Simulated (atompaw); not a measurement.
**erbium (Er) PAW (atompaw): all-electron and pseudo phase curves**

Er, PAW, made with atompaw 4.2.0.5 (PBE, scalar-relativistic). Core [Kr] 4d10 4f11, reference 5s2 5p6 5d1 6s0.5 6p0 (charge +1.5). Waves: 5s (bound): rc 2.05 bohr; 6s (bound): rc 2.50 bohr; 5p (bound): rc 2.60 bohr; 6p (bound, empty): rc 3.00 bohr; 5d (bound): rc 2.00 bohr; 5d channel at -0.05 Ry: rc 2.00 bohr. Local part: ultrasoft scheme with l = 3 at 0.5 Ry, radius 2.90 bohr. Core correction: smooth core density matched at 2.20 bohr. Augmentation charge: sinc compensation charge, radius 2.90 bohr; PAW radius 3.00 bohr; waves and projectors: custom rrkj gramschmidtortho.

The phase is arctan(r·u′/u) with u = r·R(r), unwrapped; energies in Ry, scanned from -7 to 5 Ry. A pole is an energy at which the radial function vanishes at the test radius. The pseudo phase is shifted by a multiple of π to meet the all-electron one at the reference energy, and phase errors are pseudo minus all-electron; the curves can meet again beyond the range given. Levels narrower than the energy grid can be missing from the lists of poles.

```csv
channel,radius (bohr),reference energy (Ry),"poles, all-electron","poles, pseudo",unbroken range about the reference energy with phases within 0.05 rad,phase error 1 Ry above the reference energy (rad)
s,3.00,-0.94,"-4.85, 1.04","-4.85, 0.99",below 2.6,-0.003
p,3.00,-0.62,"-2.86, 2.33","-2.86, 2.59",below 3.8,+0.017
d,3.00,-0.85,"-0.31, 4.62","-0.31, 4.60",the whole range,+0.000
```

Phases in the s channel:

```json
{"E (Ry)": "-7.00", "all-electron": "1.427", "pseudo": "1.427"}
{"E (Ry)": "-6.76", "all-electron": "1.423", "pseudo": "1.423"}
{"E (Ry)": "-6.52", "all-electron": "1.419", "pseudo": "1.419"}
{"E (Ry)": "-6.28", "all-electron": "1.415", "pseudo": "1.415"}
{"E (Ry)": "-6.04", "all-electron": "1.410", "pseudo": "1.410"}
{"E (Ry)": "-5.80", "all-electron": "1.404", "pseudo": "1.404"}
{"E (Ry)": "-5.56", "all-electron": "1.397", "pseudo": "1.397"}
{"E (Ry)": "-5.32", "all-electron": "1.387", "pseudo": "1.386"}
{"E (Ry)": "-5.08", "all-electron": "1.362", "pseudo": "1.362"}
{"E (Ry)": "-4.84", "all-electron": "-1.632", "pseudo": "-1.632"}
{"E (Ry)": "-4.60", "all-electron": "-1.737", "pseudo": "-1.737"}
{"E (Ry)": "-4.36", "all-electron": "-1.754", "pseudo": "-1.755"}
{"E (Ry)": "-4.12", "all-electron": "-1.767", "pseudo": "-1.767"}
{"E (Ry)": "-3.88", "all-electron": "-1.778", "pseudo": "-1.779"}
{"E (Ry)": "-3.64", "all-electron": "-1.791", "pseudo": "-1.792"}
{"E (Ry)": "-3.40", "all-electron": "-1.805", "pseudo": "-1.806"}
{"E (Ry)": "-3.16", "all-electron": "-1.822", "pseudo": "-1.822"}
{"E (Ry)": "-2.92", "all-electron": "-1.842", "pseudo": "-1.842"}
{"E (Ry)": "-2.68", "all-electron": "-1.866", "pseudo": "-1.867"}
{"E (Ry)": "-2.44", "all-electron": "-1.897", "pseudo": "-1.898"}
{"E (Ry)": "-2.20", "all-electron": "-1.938", "pseudo": "-1.939"}
{"E (Ry)": "-1.96", "all-electron": "-1.997", "pseudo": "-1.997"}
{"E (Ry)": "-1.72", "all-electron": "-2.084", "pseudo": "-2.085"}
{"E (Ry)": "-1.48", "all-electron": "-2.228", "pseudo": "-2.229"}
{"E (Ry)": "-1.24", "all-electron": "-2.499", "pseudo": "-2.499"}
{"E (Ry)": "-1.00", "all-electron": "-3.027", "pseudo": "-3.027"}
{"E (Ry)": "-0.76", "all-electron": "-3.711", "pseudo": "-3.712"}
{"E (Ry)": "-0.52", "all-electron": "-4.146", "pseudo": "-4.147"}
{"E (Ry)": "-0.28", "all-electron": "-4.366", "pseudo": "-4.368"}
{"E (Ry)": "-0.04", "all-electron": "-4.490", "pseudo": "-4.492"}
{"E (Ry)": "0.20", "all-electron": "-4.568", "pseudo": "-4.571"}
{"E (Ry)": "0.44", "all-electron": "-4.623", "pseudo": "-4.627"}
{"E (Ry)": "0.68", "all-electron": "-4.664", "pseudo": "-4.669"}
{"E (Ry)": "0.92", "all-electron": "-4.698", "pseudo": "-4.703"}
{"E (Ry)": "1.16", "all-electron": "-4.726", "pseudo": "-4.733"}
{"E (Ry)": "1.40", "all-electron": "-4.751", "pseudo": "-4.760"}
{"E (Ry)": "1.64", "all-electron": "-4.775", "pseudo": "-4.787"}
{"E (Ry)": "1.88", "all-electron": "-4.798", "pseudo": "-4.814"}
{"E (Ry)": "2.12", "all-electron": "-4.822", "pseudo": "-4.844"}
{"E (Ry)": "2.36", "all-electron": "-4.848", "pseudo": "-4.879"}
{"E (Ry)": "2.60", "all-electron": "-4.878", "pseudo": "-4.923"}
{"E (Ry)": "2.84", "all-electron": "-4.914", "pseudo": "-4.982"}
{"E (Ry)": "3.08", "all-electron": "-4.959", "pseudo": "-5.074"}
{"E (Ry)": "3.32", "all-electron": "-5.021", "pseudo": "-5.237"}
{"E (Ry)": "3.56", "all-electron": "-5.112", "pseudo": "-5.591"}
{"E (Ry)": "3.80", "all-electron": "-5.265", "pseudo": "-6.368"}
{"E (Ry)": "4.04", "all-electron": "-5.554", "pseudo": "-7.092"}
{"E (Ry)": "4.28", "all-electron": "-6.123", "pseudo": "-7.409"}
{"E (Ry)": "4.52", "all-electron": "-6.816", "pseudo": "-7.557"}
{"E (Ry)": "4.76", "all-electron": "-7.225", "pseudo": "-7.641"}
{"E (Ry)": "5.00", "all-electron": "-7.428", "pseudo": "-7.696"}
```

Time and hardware: the atompaw run behind this took 20 s on one thread (processor not recorded). Launch command: `atompaw < Er.input > Er.log`.
